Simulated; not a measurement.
## Energy profile

The step: CH₃AlCl₂ ([CH3][Al]([Cl])[Cl]) + C₂H₄ (C=C) → C₃H₇AlCl₂ ([CH3][CH2][CH2][Al]([Cl])[Cl]); bonds formed: Al1–C5, C2–C6; bonds broken: Al1–C2 (atoms numbered as in the saddle structure below).

```
13
angstrom
Al -0.6275 -0.8893 -0.3957
C 0.6675 -0.5267 1.2039
Cl 0.3161 -2.4589 -1.4376
Cl -2.5502 -1.1808 0.4233
C -0.4409 0.9037 -1.2903
C 0.2836 1.1337 -0.0862
H 1.7017 -0.7574 0.9564
H 0.6027 0.1438 2.0555
H 0.1889 -1.4657 1.5453
H -1.4225 1.3580 -1.3697
H 0.1279 0.8141 -2.2093
H 1.3594 1.2513 -0.1091
H -0.2066 1.6741 0.7137
```

Electronic energies by CCSD(T) at an estimated basis limit (MP2 extrapolated from triple and quadruple zeta, plus CCSD(T) − MP2 in triple zeta), on PBE0-D4/def2-TZVP structures; C₃H₇AlCl₂, closed shell; no counterpoise correction. Computed with an electronic-structure code (basis: def2-TZVPP and def2-QZVPP); correlated methods freeze the cores. Extrapolation: Hartree–Fock as exp(−7.88 √X), correlation as X^−2.97.

Q: Give the profile in eV, counted from the separated reactants. (Judge from chemistry; the value comes from the calculation.)

A: Computed:
| point | eV |
| --- | --- |
| separated: CH₃AlCl₂ (linked as [CH3][Al]([Cl])[Cl]; Al1, C2, Cl3, Cl4, H7, H8, H9; singlet) + C₂H₄ (linked as [CH2][CH2]; C5, C6, H10, H11, H12, H13; singlet) | 0.000 |
| start structure | -0.481 |
| saddle | 0.803 |
| end structure | -0.975 |

T1 diagnostic: at most 0.013.

For scale, one of the runs: CCSD(T)/def2-TZVPP, 317 basis functions, launched by `dft run in.yaml --threads 8 --pin off --events-out ev --progress --plain --max-ram 19148MiB`. Time: 7.1 min of wall clock on 8 CPU threads of an Intel Xeon; the host was shared. Peak host memory: 11 GiB.
